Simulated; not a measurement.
Reactions of CH6ClGaSi, SMILES `Cl[SiH2][CH2][GaH2]`.

Program: an electronic-structure code. Geometries: PBE0-D4/def2-TZVP. ΔE: electronic, gas phase. CBS: MP2 limit from def2 TZ/QZ plus the TZ coupled-cluster correction, frozen cores. This one scheme is used for every species. Functionals use def2-TZVPP. For Ga outer-core shells are correlated without core-valence functions, which leaves a few kJ/mol of doubt a bond. Scalar relativity is left out up to krypton. Each species was taken in one conformer, which may not be the lowest. Close contacts that the SMILES don't draw, and that count in the energies: Ga···Cl 2.78 Å in `Cl[SiH2][CH2][GaH2]`; Ga···S 2.69 Å in `C=C(S)[CH2][GaH2]`.

```tsv
reaction	CCSD(T)/CBS(def2) (kJ/mol)
`Cl[SiH2][CH2][GaH2]` + `O[SiH2]F` → `F[SiH2]O[SiH2]Cl` + `[CH3][GaH2]`	-87
`Cl[SiH2][CH2][GaH2]` + `C=CS` → `C=C(S)[CH2][GaH2]` + `[SiH3]Cl`	44
`Cl[SiH2][CH2][GaH2]` + `BC` → `CB[CH2][GaH2]` + `[SiH3]Cl`	-9
`Cl[SiH2][CH2][GaH2]` + `C=C(C)O` → `C/C(O)=[CH]/[GaH2]` + `C[SiH2]Cl`	-6
`Cl[SiH2][CH2][GaH2]` + NH₃ → `NC[SiH2]Cl` + `[GaH3]`	?
`Cl[SiH2][CH2][GaH2]` + `C[SiH2]O` → `C[SiH2]O[SiH2]Cl` + `[CH3][GaH2]`	-94
`Cl[SiH2][CH2][GaH2]` + `CC(N)=O` → `CC(=O)N[SiH2]Cl` + `[CH3][GaH2]`	?
`Cl[SiH2][CH2][GaH2]` + `[CH3][AlH2]` → `[AlH2][CH2][GaH2]` + `C[SiH2]Cl`	-2
`Cl[SiH2][CH2][GaH2]` + `B1CO1` → `[GaH2][CH]1BO1` + `C[SiH2]Cl`	18
`Cl[SiH2][CH2][GaH2]` + `[SiH3]N[SiH3]` → `[SiH3][N]([SiH3])[GaH2]` + `C[SiH2]Cl`	?
```

Task: Fill in the missing values. (Estimate.)

Result: the program gave: `Cl[SiH2][CH2][GaH2]` + NH₃ → `NC[SiH2]Cl` + `[GaH3]`: +118.0 kJ/mol; `Cl[SiH2][CH2][GaH2]` + `CC(N)=O` → `CC(=O)N[SiH2]Cl` + `[CH3][GaH2]`: -34.5 kJ/mol; `Cl[SiH2][CH2][GaH2]` + `[SiH3]N[SiH3]` → `[SiH3][N]([SiH3])[GaH2]` + `C[SiH2]Cl`: -54.3 kJ/mol.

Largest T1 diagnostic: 0.016, for `B1CO1`.

Wall times of runs on species here (4 to 12 atoms): PBE0-D4/def2-TZVPP single point (25 runs), 0.46 to 8.5 s each on 2 to 4 threads, plus one NVIDIA H100 GPU for one of the runs; PBE0-D4/def2-TZVP vibrational analysis (20 runs), 7.5 s to 5.6 min each on 2 to 4 threads. They ran on various AMD EPYC, Arm Neoverse and Intel Xeon processors (where recorded). Some hosts and some GPUs were shared, and the program was a development build.
